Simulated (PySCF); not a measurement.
Isomers of C6H8N2. Computed with PySCF, TDDFT wB97X-D/def2-SVPD, vertical, gas phase, core orbitals frozen in the response. Geometries: GFN2-xTB; one conformer of each isolated species. Triplets are in the Tamm–Dancoff approximation.

A. `CNc1cccnc1`
B. `C=C/N=C/C#CCN`
C. `C#CCN1CCC=N1`
D. `C=C/N=C\[C@H](C)C#N`

Lowest singlet levels (six at most, fewer where fewer were computed) with oscillator strengths:

1. 227 nm (f 0.166); 206 nm (f 0.008); 193 nm (f 0.011); 191 nm (f 0.015); 188 nm (f 0.004); 184 nm (f 0.007); T1 3.68 eV
2. 263 nm (f 0.063); 244 nm (f 0.004); 220 nm (f 0.270); 213 nm (f 0.000); 210 nm (f 0.003); 188 nm (f 0.008); T1 3.71 eV
3. 287 nm (f 0.041); 193 nm (f 0.040); 189 nm (f 0.247); 176 nm (f 0.043); 170 nm (f 0.003); 167 nm (f 0.013); T1 3.38 eV
4. 294 nm (f 0.000); 256 nm (f 0.000); 252 nm (f 0.812); 200 nm (f 0.000); 197 nm (f 0.001); 195 nm (f 0.115); T1 2.86 eV

**Question.** Match each spectrum to its molecule.

**Answer.** 1 = C, 2 = A, 3 = D, 4 = B.
- A: S1 at 4.71 eV, HOMO→LUMO (93%); Löwdin shares by element: HOMO carbon 38% or more, nitrogen 30% or more (atoms not listed hold the other 32%); LUMO carbon 54% or more, nitrogen 21% or more (atoms not listed hold the other 25%); HOMO -7.74 and LUMO 1.22 eV.
- B: S1 at 4.22 eV, HOMO-2→LUMO (98%); Löwdin shares by element: HOMO carbon 54% or more, nitrogen 14% or more (atoms not listed hold the other 32%); LUMO carbon 52% or more, nitrogen 19% or more (atoms not listed hold the other 29%); HOMO -8.56 and LUMO -0.14 eV; point group Cs, 3 of its 6 listed states under f = 0.0005.
- C: S1 at 5.46 eV, HOMO→LUMO (93%); Löwdin shares by element: HOMO nitrogen 55%, carbon 24% or more (atoms not listed hold the other 21%); LUMO carbon 39% or more, nitrogen 28% or more (atoms not listed hold the other 33%); HOMO -7.77 and LUMO 2.02 eV.
- D: S1 at 4.32 eV, HOMO→LUMO (86%); Löwdin shares by element: HOMO carbon 52% or more, nitrogen 32% or more (atoms not listed hold the other 16%); LUMO carbon 48% or more, nitrogen 24% or more (atoms not listed hold the other 28%); HOMO -8.80 and LUMO 0.41 eV.
B and D have S1 within 0.10 eV of each other; their strongest listed levels stand at 4.91 eV (f 0.812) and 6.55 eV (f 0.247).

Time and hardware: 4 timed runs behind this (TDDFT wB97X-D/def2-SVPD; inputs of 16 atoms) took 33 s to 1.9 min of wall time each, on one thread of Arm Neoverse V1 (where recorded). Some hosts were shared with other jobs.
